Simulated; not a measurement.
Ideal-gas functions of ClH₄NO₂Sn (`[NH2][Sn]([OH])([OH])[Cl]`) at 500 K and 1 bar, from a frequency run at PBE0-D4/def2-TZVP.

Molar mass 204.2 g/mol, point group Cs (symmetry number 1), electronic degeneracy 1, moments of inertia 177.184, 288.041, 298.879 u Å². Harmonic wavenumbers (cm⁻¹, unscaled): 69, 116, 136, 159, 174, 181, 221, 237, 361, 524, 640, 657, 674, 851, 887, 890, 1562, 3557, 3658, 3885, 3887.

Use S(trans) = R[1.5 ln M + 2.5 ln T − 1.1517]; rotational temperatures θ = 24.2544 K / I; S(rot) = R[ln(√π/σ · √(T³/θAθBθC)) + 1.5]; for each mode x = 1.438777 ν̃/T, S = R[x/(eˣ − 1) − ln(1 − e⁻ˣ)] and H = RT x/(eˣ − 1); 1 cm⁻¹ = 0.0119627 kJ/mol; R = 8.31446 J/(mol·K).

By hand: the entropy, in J/(mol·K).

Translation 185.9. Rotation: θ = 0.1369, 0.0842, 0.0812 K, giving 123.7. Vibration, mode by mode: 21.77, 17.48, 16.17, 14.89, 14.15, 13.83, 12.22, 11.66, 8.36, 5.65, 4.32, 4.16, 4.00, 2.68, 2.47, 2.45, 0.52, 0.00, 0.00, 0.00, 0.00, in all 156.8. Electronic 0.0. Sum 466.4 J/(mol·K).

By hand: H − E and G − E in kJ/mol, counted from the electronic energy.

Zero-point energy ½ × 23326 × 0.0119627 = 139.5; thermal vibration 37.5; translation, rotation and pV give 4 RT = 16.6. H − E = 193.6 kJ/mol, and G − E = 193.6 − 500 × 466.4/1000 = -39.6 kJ/mol.

Vibration gives 34 % of the entropy, 55.4 J/(mol·K) of it from the modes under 150 cm⁻¹: soft modes count most, and the harmonic formula is weakest for them. The sum counts one conformer and one mirror image; others add a mixing term.

Wall times of runs on this molecule (9 atoms): PBE0-D4/def2-TZVP relaxation, 31 s; PBE0-D4/def2-TZVP vibrational analysis, 2.6 min. They ran on 4 threads of Arm Neoverse V2. The hosts were shared, and the program was a development build.
